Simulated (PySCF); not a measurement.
Cu(NH3)2 (CuH6N2), SMILES [Cu+](<-[NH3])<-[NH3], charge +1, multiplicity 1. Heavy atoms are numbered as in [Cu+:1](<-[NH3:2])<-[NH3:6]. Hydrogens are named by the atom that carries them.

Geometry: B3LYP-D3(BJ)/def2-SVP. The multiplicity is an assumed one; other spin states were not compared.

Method: PBE/def2-TZVPD (PySCF).

ESP charges are fitted to the potential on shells at 1.4 to 2.0 van der Waals radii. Atomic charges (e), one atom of each kind:

| atom | ESP fit | meta-Löwdin | IAO |
|---|---|---|---|
| Cu1 | 0.42 | 0.51 | 0.53 |
| N2 (NH3) | -0.83 | -0.58 | -0.70 |
| H on N2 | 0.37 | 0.27 | 0.31 |
